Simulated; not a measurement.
The numbers below are computed, except where a source is named.
The lawrencium ion Lr+, configuration [Rn] 5f14 7s2. Code: a radial shooting solver on a logarithmic mesh with Libxc functionals. Model: Dirac Kohn-Sham, PW91, spin-unpolarised, spherical densities, finite nucleus; Fermi nuclear charge, rms radius 5.95 fm (estimated from 0.836 A^(1/3) + 0.57 fm).

Normalised radial functions P(r) = r R(r) (large component), r in bohr:

```
   r/bohr * 6s1/2, o 6p3/2, + 5f7/2 (the largest magnitude, 1.11, reaches the edge; | marks zero, & curves that meet)
 0.002029                             &  *
 0.002362                             &   *
 0.002772                             &   *
 0.003253                             &   *
 0.003787                             &   *
 0.004444                             +o  *
 0.005215                             +o  *
  0.00612                             +o *
 0.007124                             +o *
  0.00836                             + &
 0.009811                             +*o
  0.01151                             & o
   0.0134                            *+  o
  0.01573                           * +  o
  0.01846                          *  +   o
  0.02166                         *   +   o
  0.02522                        *    +   o
  0.02959                       *     +   o
  0.03473                        *    +   o
  0.04043                         *   |+ o
  0.04744                           * |&
  0.05567                             o*+
  0.06533                           o |  +*
  0.07606                         o   |   +  *
  0.08925                       o     |     + *
   0.1047                       o     |      *+
   0.1229                         o   |  *      +
   0.1431                           *o|           +
   0.1679                      *      |  o         +
   0.1971                   *         |     o       +
   0.2294                   *         |       o    +
   0.2692                        *    |      o  +
   0.3159                             |  o*+
   0.3707                          o+ |          *
   0.4316                   +o        |              *
   0.5065            +    o           |            *
   0.5944      +            o         |   *
   0.6975   +                 *   o   |
    0.812   +      *                  |   o
   0.9529   * +                       |            o
    1.118  *     +                    |                   o
    1.312     *      +                |                      o
    1.528           *    +            |                     o
    1.793                 * +         |                  o
    2.104                      &      |             o
    2.449                         +*  |         o
    2.874                          + *|     o
    3.373                            +*  o
    3.958                            +*o
    4.608                             &o
    5.407                             &
    6.345                             &
    7.446                             &
    8.669                             &
    10.17                             &
```

6s1/2: eigenvalue -78.181 eV, 5 radial nodes at r = 0.0124, 0.0525, 0.136, 0.296, 0.627 bohr, <r> = 1.18 bohr, 90 % of the charge inside 1.67 bohr. 6p3/2: eigenvalue -33.839 eV, 4 radial nodes at r = 0.0541, 0.151, 0.340, 0.749 bohr, <r> = 1.58 bohr, 90 % of the charge inside 2.30 bohr. 5f7/2: eigenvalue -18.348 eV, 1 radial node at r = 0.353 bohr, <r> = 1.01 bohr, 90 % of the charge inside 1.61 bohr.

The run behind this took 0.23 s of wall time on one thread (processor not recorded).
